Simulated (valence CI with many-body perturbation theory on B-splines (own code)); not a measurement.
# Energy levels of Cn81+

Level of theory: valence CI with perturbative core correlation (CI+MBPT): three valence electrons over a frozen Dirac-Fock core [Ar] 3d10, radial functions for each j: 11 s, 11 p, 10 d, 8 f, 5 g, 2 h, with the one-electron correlation potential Σ1, the two-electron term Σ2, the three-electron term Σ3, Breit, model QED; selected CI, second order for the rest, scaled by the run's own slope (own B-spline code, finite nucleus).

No measured spectrum was set against this ion. As an estimate, large intervals hold to a few tenths of a per cent, small ones and those within an open d or f shell to about a per cent. The list stops below the first excitations out of the core. The start configuration was taken from a lighter ion of the sequence.

Levels 91 to 135 of 140, with energies above the lowest level, (4s^2 4p1/2) J=1/2. "Leading %" is the weight of the configuration and term that name the level; weights of strongly mixed levels are sums over their largest components and can fall short, so below about 35 % the name and the second component can differ from the true leading terms, or belong to a minority configuration. In the jj column 3d3/2^4 stands for four electrons in 3d with j = 3/2. Lifetimes count E1, E2, E3, M1 and M2 decay at the calculated energies, and are blank where another channel may lead or the interval is too uncertain; long ones can be off by a factor of two.

```csv
No.,Configuration,Term,J,E (× 10³ cm⁻¹),Leading %,Leading jj,Lifetime,g
91,4p4d²,²D°,3/2,23833,43,4p1/2 4d3/2^2 (100 %),16.4 fs,0.799
92,4s4p4f,⁴F,9/2,23864,50,4s 4p3/2 4f7/2 (87 %),457 fs,1.222
93,4s4p4f,²F,7/2,23864,33,4s 4p3/2 4f7/2 (92 %),235 fs,1.205
94,4s4p4f,²F,5/2,23928,41,4s 4p3/2 4f7/2 (94 %),332 fs,1.074
95,4s4p4f,²D,3/2,24012,79,4s 4p3/2 4f7/2 (95 %),522 fs,0.844
96,4s4p4f,²F,7/2,24081,60,4s 4p3/2 4f7/2 (94 %),30.3 fs,1.098
97,4s4p4f,²G,9/2,24085,77,4s 4p3/2 4f7/2 (98 %),30.8 fs,1.123
98,4s4p4f,²D,5/2,24131,72,4s 4p3/2 4f7/2 (98 %),28.5 fs,1.165
99,4s²5s,²S,1/2,24312,99,4s^2 5s (99 %),8.69 fs,1.989
100,4s4d²,⁴F,9/2,24789,72,4s 4d5/2^2 (97 %),190 fs,1.259
101,4s4d²,²D,5/2,24864,50,4s 4d5/2^2 (98 %),188 fs,1.326
102,4p4d²,⁴G°,7/2,24948,42,4p1/2 4d3/2 4d5/2 (84 %),198 fs,0.999
103,4s4d²,²F,7/2,24961,62,4s 4d5/2^2 (96 %),156 fs,1.092
104,4p4d²,²H°,9/2,24962,40,4p1/2 4d3/2 4d5/2 (69 %),225 fs,0.985
105,4s4d²,²P,3/2,24962,43,4s 4d5/2^2 (97 %),175 fs,1.057
106,4p4d²,²D°,5/2,24976,21,4p1/2 4d3/2 4d5/2 (87 %),178 fs,1.025
107,4p4d²,⁴D°,3/2,25021,38,4p1/2 4d3/2 4d5/2 (94 %),275 fs,1.122
108,4s4d²,²S,1/2,25029,62,4s 4d5/2^2 (98 %),189 fs,1.912
109,4p4d²,⁴P°,1/2,25050,50,4p1/2 4d3/2 4d5/2 (100 %),392 fs,1.769
110,4p²4f,²G°,7/2,25144,45,4p1/2 4p3/2 4f5/2 (73 %),44.8 fs,0.994
111,4p²4f,⁴G°,7/2,25155,31,4p1/2 4p3/2 4f5/2 (59 %),35.8 fs,1.005
112,4p²4f,²F°,5/2,25170,30,4p1/2 4p3/2 4f5/2 (65 %),38.2 fs,0.951
113,4p²4f,⁴G°,5/2,25174,29,4p1/2 4p3/2 4f5/2 (74 %),39.7 fs,0.987
114,4s²5p,²P°,1/2,25177,99,4s^2 5p1/2 (99 %),20.8 fs,0.659
115,4p²4f,⁴F°,3/2,25192,70,4p1/2 4p3/2 4f5/2 (95 %),36.2 fs,0.568
116,4p²4f,²D°,3/2,25267,35,4p1/2 4p3/2 4f5/2 (62 %),39.8 fs,1.028
117,4p²4f,²H°,9/2,25289,36,4p1/2 4p3/2 4f5/2 (66 %),72.9 fs,1.006
118,4p²4f,²F°,5/2,25306,23,4p1/2 4d3/2 4d5/2 (53 %),30.8 fs,1.075
119,4p²4f,²P°,1/2,25319,63,4p1/2 4p3/2 4f5/2 (96 %),53.7 fs,0.433
120,4p4d²,²P°,3/2,25324,18,4p1/2 4d3/2 4d5/2 (64 %),29.0 fs,1.220
121,4p4d²,²F°,7/2,25413,18,4p1/2 4p3/2 4f5/2 (45 %),31.2 fs,1.115
122,4p²4f,⁴F°,9/2,25626,52,4p1/2 4p3/2 4f7/2 (99 %),41.2 fs,1.233
123,4p²4f,²D°,5/2,25646,54,4p1/2 4p3/2 4f7/2 (97 %),46.9 fs,1.205
124,4p²4f,⁴D°,7/2,25656,43,4p1/2 4p3/2 4f7/2 (88 %),40.2 fs,1.176
125,4p²4f,²H°,11/2,25662,64,4p1/2 4p3/2 4f7/2 (96 %),61.6 fs,1.137
126,4p²4f,²F°,7/2,25664,63,4p1/2 4p3/2 4f7/2 (95 %),55.7 fs,1.089
127,4p²4f,²G°,9/2,25679,67,4p1/2 4p3/2 4f7/2 (90 %),60.8 fs,1.099
128,4s4d4f,⁴H°,7/2,25747,85,4s 4d3/2 4f5/2 (99 %),33.5 fs,0.692
129,4p²4f,²P°,3/2,25764,53,4p1/2 4p3/2 4f7/2 (94 %),59.6 fs,1.116
130,4p²4f,²F°,5/2,25774,51,4p1/2 4p3/2 4f7/2 (95 %),43.4 fs,0.967
131,4s4p5s,⁴P°,1/2,25829,84,4s 4p1/2 5s (100 %),10.1 fs,2.327
132,4s4d4f,⁴F°,3/2,25841,59,4s 4d3/2 4f5/2 (96 %),27.4 fs,0.595
133,4s4d4f,⁴H°,9/2,25849,42,4s 4d3/2 4f5/2 (95 %),26.2 fs,0.963
134,4s4d4f,⁴F°,5/2,25867,31,4s 4d3/2 4f5/2 (96 %),29.1 fs,0.993
135,4s4p5s,⁴P°,3/2,25937,57,4s 4p1/2 5s (100 %),9.33 fs,1.544
```

Where two levels of one J and parity lie close, their mixing, g and order are uncertain.

Run time: the calculation behind this took 88 s (wall time) on one thread of Arm Neoverse V2. The host was shared with other jobs, which can slow a run.
